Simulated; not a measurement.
A set of 12 reactions (hydrogenolysis), with CCSD(T)/CBS values in kJ/mol:

```json
{"reaction": "`CC(C)[Si]F` + H₂ → `F[SiH]` + `CCC`", "ΔE": "-17.9"}
{"reaction": "`F/C=[C](\\F)[AlH2]` + H₂ → `F/C=C/F` + `[AlH3]`", "ΔE": "8.2"}
{"reaction": "`CC[O][SnH3]` + H₂ → `C[O][SnH3]` + CH₄", "ΔE": "-52.4"}
{"reaction": "`[GeH3][CH]1C=N1` + H₂ → `C1=NC1` + GeH₄", "ΔE": "-39.0"}
{"reaction": "`PO[AsH2]` + H₂ → PH₃ + `O[AsH2]`", "ΔE": "-35.3"}
{"reaction": "`C=CCOC=C` + H₂ → `C=COC` + `C=C`", "ΔE": "-43.9"}
{"reaction": "`OC(F)(Cl)Cl` + H₂ → `FC(Cl)Cl` + H₂O", "ΔE": "-70.8"}
{"reaction": "`F[SiH2][SiH2]S` + H₂ → `F[SiH3]` + `[SiH3]S`", "ΔE": "-25.9"}
{"reaction": "`[AlH2][CH2]C(Cl)Cl` + H₂ → `ClCCl` + `[CH3][AlH2]`", "ΔE": "-29.0"}
{"reaction": "`C[N](C)[AlH2]` + H₂ → `[AlH3]` + `CNC`", "ΔE": "83.0"}
{"reaction": "`FC1=CCCC1F` + H₂ → `FC1C=CCC1` + H–F", "ΔE": "-103.6"}
{"reaction": "`CC[S][SnH3]` + H₂ → `[SnH4]` + `CCS`", "ΔE": "43.0"}
```

Isolated molecules relaxed with PBE0-D4/def2-TZVP; ΔE leaves out vibrations. CBS: MP2 limit from def2 TZ/QZ plus the TZ coupled-cluster correction, frozen cores. This one scheme is used for every species. Double bonds are as drawn, so ΔE can hold a change between cis and trans. Functionals use def2-TZVPP. B3LYP here is the variant with VWN-RPA as its local correlation; programs differ in this. Elements past krypton have def2 core potentials. For As, Ge, Sn outer-core shells are correlated without core-valence functions, which leaves a few kJ/mol of doubt a bond. Scalar relativity is left out up to krypton. One conformer a species, not always the lowest. Close contacts that the SMILES don't draw, and that count in the energies: Cl···Al 2.53 Å in `[AlH2][CH2]C(Cl)Cl`.

(1) Give the mean, mean absolute and largest difference (level minus CCSD(T)/CBS, kJ/mol) for: PBE-D4, PBE0-D4, B3LYP-D4, ωB97X-V, PBE, B3LYP, HF/def2-TZVPP, MP2/def2-TZVPP, SCS-MP2/def2-TZVPP, HF/def2-QZVPP, MP2/def2-QZVPP, SCS-MP2/def2-QZVPP, HF/CBS(def2), MP2/CBS(def2). (An estimate is asked.)

The largest T1 diagnostic in the set is 0.015, for `F[SiH]` (customary mark 0.02).

CCSD(T)/CBS is a level of theory with its own doubt, and the functionals carry their triple-zeta basis error, so these figures describe this set and don't rank the functionals.

Results:

(1) Computed: 
| level | mean | mean absolute | largest |
| --- | --- | --- | --- |
| PBE-D4 | 6.0 | 7.4 | 21.2 |
| PBE0-D4 | 0.3 | 5.5 | 12.7 |
| B3LYP-D4 | 0.3 | 4.7 | 15.6 |
| ωB97X-V | -1.3 | 6.1 | 17.2 |
| PBE | -0.1 | 7.5 | 20.2 |
| B3LYP | -9.6 | 12.4 | -21.4 |
| HF/def2-TZVPP | -24.7 | 25.1 | -44.1 |
| MP2/def2-TZVPP | 2.8 | 3.8 | 7.7 |
| SCS-MP2/def2-TZVPP | -2.6 | 3.4 | -11.7 |
| HF/def2-QZVPP | -24.7 | 25.0 | -44.6 |
| MP2/def2-QZVPP | 4.1 | 5.2 | 8.4 |
| SCS-MP2/def2-QZVPP | -1.5 | 2.3 | -9.4 |
| HF/CBS(def2) | -24.6 | 25.0 | -44.7 |
| MP2/CBS(def2) | 5.0 | 6.1 | 12.0 |

Wall-clock times of runs on species here (2 to 14 atoms): PBE-D4/def2-TZVPP single point (36 runs), 0.1 to 6 s each on 2 to 4 threads; B3LYP-D4/def2-TZVPP single point (36 runs), 0.1 to 12 s each on 2 to 4 threads; wB97X-V/def2-TZVPP single point (36 runs), 0.15 to 17 s each on 2 to 4 threads; CCSD(T)/def2-TZVPP single point (36 runs), 0.1 s to 23 min each on 2 to 4 threads, plus one NVIDIA H100 GPU for one of the runs; PBE0-D4/def2-TZVP relaxation (36 runs), 0.15 to 95 s each on 2 to 4 threads; PBE0-D4/def2-TZVP vibrational analysis (34 runs), 0.15 s to 7.9 min each on 2 to 4 threads. They ran on various AMD EPYC, Arm Neoverse and Intel Xeon processors (where recorded). Some hosts and some GPUs were shared with other jobs. The program was a development build.
